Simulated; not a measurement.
`C=C[Si](N)(N)Cl` + ethane → `CC[Si](N)(N)Cl` + ethylene  (formal exchange of groups at the Si–C bond)

Calculated with an electronic-structure code (gas phase, PBE0-D4/def2-TZVP geometries, no zero-point term in ΔE). CCSD(T)/CBS adds triple-zeta CCSD(T) − MP2 to the extrapolated MP2 energy (def2 sets, frozen cores). This one scheme is used for every species. Functionals use def2-TZVPP. One conformer a species, not always the lowest.

`C=C[Si](N)(N)Cl`:

```xyz
13

C    -2.121   -0.837   -0.381
C    -1.111   -0.448    0.392
Si    0.523    0.204   -0.198
N     0.716    1.743    0.498
N     1.929   -0.676    0.190
Cl    0.464    0.144   -2.274
H    -2.057   -0.787   -1.464
H    -3.049   -1.221    0.032
H    -1.239   -0.523    1.472
H    -0.076    2.357    0.590
H     1.572    2.255    0.355
H     2.245   -0.736    1.144
H     2.204   -1.474   -0.356
```

`CC`:

Cartesian coordinates in Å:
```
C 0.391 0.651 -0.012
C -0.391 -0.651 0.012
H 1.423 0.490 -0.333
H -0.057 1.373 -0.699
H 0.423 1.115 0.976
H -1.423 -0.490 0.333
H 0.057 -1.373 0.699
H -0.423 -1.115 -0.976
```

`CC[Si](N)(N)Cl`:

Cartesian coordinates in Å:
```
C -1.348 -1.574 -0.019
C -0.845 -0.308 -0.705
Si 0.737 0.375 0.005
N 1.111 1.803 -0.845
N 0.776 0.754 1.665
Cl 2.149 -1.150 -0.161
H -2.290 -1.918 -0.451
H -1.517 -1.404 1.048
H -0.623 -2.386 -0.109
H -1.595 0.488 -0.636
H -0.693 -0.492 -1.775
H 1.921 2.341 -0.584
H 0.926 1.871 -1.833
H 0.252 1.524 2.044
H 1.038 0.075 2.357
```

`C=C`:

Cartesian coordinates in Å:
```
C 0.269 0.494 -0.348
C -0.269 -0.494 0.348
H -0.342 1.231 -0.858
H 1.344 0.608 -0.437
H 0.342 -1.231 0.858
H -1.344 -0.608 0.437
```

| level | ΔE (kJ/mol) | difference from CCSD(T)/CBS |
| --- | --- | --- |
| r2SCAN-D4 | 10.3 | 1.6 |
| PBE | 11.5 | 2.8 |
| r2SCAN | 10.9 | 2.2 |
| HF/def2-TZVPP | 12.4 | 3.7 |
| MP2/def2-TZVPP | 10.2 | 1.5 |
| CCSD/def2-TZVPP | 8.9 | 0.2 |
| CCSD(T)/def2-TZVPP | 9.1 | 0.4 |
| HF/def2-QZVPP | 12.4 | 3.7 |
| HF/CBS(def2) | 12.4 | 3.7 |
| CCSD/CBS(def2) | 8.4 | -0.3 |
| CCSD(T)/CBS | 8.7 | 0 |

Largest T1 diagnostic among the species: 0.011.

CCSD(T)/CBS has its own doubt, a few kJ/mol and more with outer-core shells, so smaller differences from it don't rank the levels.

Wall-clock times of runs on species here (6 to 15 atoms): PBE0-D4/def2-TZVPP single point (4 runs), 0.5 to 4.3 s each on 2 threads, plus one NVIDIA H100 GPU for 2 of the runs; CCSD(T)/def2-TZVPP single point (4 runs), 2.7 to 10 s each on 2 threads, plus one NVIDIA H100 GPU for 2 of the runs; PBE0-D4/def2-TZVP relaxation (4 runs), 2.7 to 32 s each on 2 threads, plus one NVIDIA H100 GPU for 2 of the runs; CCSD(T)/def2-QZVPP single point (2 runs), 7 s to 4.8 min each on 2 threads, plus one NVIDIA H100 GPU for one of the runs. The processor was AMD EPYC 7R13 (where recorded). Some hosts and some GPUs were shared, so the times are rough. The program was a development build.
